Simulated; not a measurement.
Candidate structures and what became of them. [Zn(OH)2]+. Multiplicity 2 throughout.

Start A:

```xyz
5

Zn    -0.0076     0.1865     0.0268
O      1.2419    -0.1388    -1.0903
H      1.7872     0.5363    -1.4893
O     -1.2145    -0.5372     0.9934
H     -1.8070    -0.0466     1.5595
```
Charge +1, spin multiplicity 2.

Calculation: PBE0/def2-TZVP, unrestricted.

|  | start | first stationary point | final structure | point group; torsions O2-Zn1-O4-H5, O4-Zn1-O2-H3 (°) | ΔE (kcal/mol) |
|---|---|---|---|---|---|
| A | torsions set: O2-Zn1-O4-H5 = 180 deg, O4-Zn1-O2-H3 = 180 deg | minimum | same bonds | C2v; 180, 180 | 0.1 |
| B | torsions set: O2-Zn1-O4-H5 = 180 deg, O4-Zn1-O2-H3 = 60 deg | minimum | same bonds | C2h; torsions undefined (O-Zn-O linear; planar, H atoms trans) | 0.0 |
| C | torsions set: O2-Zn1-O4-H5 = 180 deg, O4-Zn1-O2-H3 = 120 deg | minimum | same bonds | C2v; -180, 180 | 0.1 |
| D | flat 2D drawing taken as the geometry | minimum | same bonds | C2v; 180, 180 | 0.1 |
| E | reference geometry (rough parent molecule geometry) | minimum | same bonds | C2v; -180, 180 | 0.1 |

ΔE is the electronic energy of the final structure above the lowest one found. Bonds are judged by distance (1.2 times the sum of covalent radii, 1.32 for bridging hydrogen, 1.5 where pieces are held stiffly; atoms across a flat four-ring of two O, N, S or halogen bridges, and doubly bridged s-block atoms, are not joined). These are local relaxations, not a global search.
The multiplicity was held at 2; other spin states were not compared, and one may lie lower.
